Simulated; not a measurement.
At XX, 66 electrons, occupied as [Kr] 4d10 4f14 5s2 5p3 6p1 (not the ground configuration).

Method: Dirac Kohn-Sham, LDA (Slater exchange, Perdew-Wang correlation), spin-unpolarised, spherical densities, finite nucleus; open shells fill j = l - 1/2 first; Fermi nuclear charge, rms radius 5.5391 fm; computed with a radial shooting solver on a logarithmic mesh with Libxc functionals.

Energy parts (eV):
part                       energy
total                  -619637.06
kinetic                 731000.96
electron-nucleus      -1547317.66
Hartree                 207195.44
exchange-correlation    -10515.79

Orbitals (lengths in bohr, moments of r in powers of bohr):
| orbital | occ. | eigenvalue (eV) | <r> | small-component weight |
|---|---|---|---|---|
| 1s1/2 | 2 | -96046.11 | 0.01530 | 1.06e-01 |
| 2s1/2 | 2 | -17762.46 | 0.06362 | 2.46e-02 |
| 2p1/2 | 2 | -17114.19 | 0.05197 | 2.47e-02 |
| 2p3/2 | 4 | -14516.35 | 0.06126 | 2.15e-02 |
| 3s1/2 | 2 | -4659.194 | 0.1653 | 8.34e-03 |
| 3p1/2 | 2 | -4362.810 | 0.1559 | 8.30e-03 |
| 3p3/2 | 4 | -3776.368 | 0.1727 | 7.36e-03 |
| 3d3/2 | 4 | -3289.016 | 0.1496 | 7.26e-03 |
| 3d5/2 | 6 | -3165.399 | 0.1547 | 7.01e-03 |
| 4s1/2 | 2 | -1419.114 | 0.3620 | 2.95e-03 |
| 4p1/2 | 2 | -1288.377 | 0.3617 | 2.86e-03 |
| 4p3/2 | 4 | -1140.180 | 0.3961 | 2.49e-03 |
| 4d3/2 | 4 | -926.7027 | 0.3961 | 2.30e-03 |
| 4d5/2 | 6 | -898.7844 | 0.4067 | 2.21e-03 |
| 4f5/2 | 6 | -619.5638 | 0.4032 | 1.88e-03 |
| 4f7/2 | 8 | -612.7361 | 0.4084 | 1.84e-03 |
| 5s1/2 | 2 | -578.2032 | 0.7373 | 1.00e-03 |
| 5p1/2 | 2 | -527.0069 | 0.7624 | 9.36e-04 |
| 5p3/2 | 1 | -488.0132 | 0.8191 | 8.46e-04 |
| 6p1/2 | 1 | -292.6008 | 1.340 | 4.44e-04 |
| 6p3/2 | 0 | -276.8860 | 1.414 | 4.16e-04 |

The highest occupied level is 6p1/2 at -292.60 eV. The density falls to 0.001 e/bohr^3 at r = 2.28 bohr.

Time and hardware: the run behind this took 0.14 s of wall time on one thread (processor not recorded).
